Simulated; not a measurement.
`CC#CCCC` + `[OH][GeH3]` → `CC#C[O][GeH3]` + `CCC`  (substitution at a C–C bond)

Gas-phase electronic energies from the program, PBE0-D4/def2-TZVP geometries. CCSD(T)/CBS adds triple-zeta CCSD(T) − MP2 to the extrapolated MP2 energy (def2 sets, frozen cores). Functionals use def2-TZVPP. B3LYP here is the variant with VWN-RPA as its local correlation; programs differ in this. For Ge outer-core shells are correlated without core-valence functions, which leaves a few kJ/mol of doubt a bond. Scalar relativity is left out up to krypton. One conformer a species, not always the lowest.

```
             level  ΔE (kcal/mol)
           PBE0-D4           14.0
          B3LYP-D4           13.4
           ωB97X-V           14.2
            B2PLYP           14.4
   CCSD/def2-TZVPP           15.8
CCSD(T)/def2-TZVPP           15.8
     HF/def2-QZVPP           13.8
      HF/CBS(def2)           13.9
```

Task: What does CCSD(T)/CBS give? (Estimate.)

Result: the program gave: +16.7 kcal/mol. The listed levels differ from it by -2.7, -3.3, -2.5, -2.3, -0.9, -0.9, -2.9, -2.8 kcal/mol.

Largest T1 diagnostic among the species: 0.012.

In def2-TZVPP, CCSD(T) changes the Hartree–Fock value by +2.0 kcal/mol (the triples alone add +0.0 kcal/mol) and MP2 changes it by +3.3 kcal/mol. From PBE to PBE0 (25 % exact exchange), in def2-TZVPP and without D4, ΔE moves by +0.9 kcal/mol.

CCSD(T)/CBS has its own doubt, a few kJ/mol and more with outer-core shells, so smaller differences from it don't rank the levels.

Wall times of runs on species here (6 to 16 atoms): PBE0-D4/def2-TZVPP single point (4 runs), 0.4 to 6 s each on 2 to 4 threads, plus one NVIDIA H100 GPU for one of the runs; PBE0-D4/def2-TZVP vibrational analysis (3 runs), 11 s to 1.9 min each on 2 to 4 threads, plus one NVIDIA H100 GPU for one of the runs. They ran on various AMD EPYC, Arm Neoverse and Intel Xeon processors (where recorded). Some hosts and some GPUs were shared with other jobs. The program was a development build.
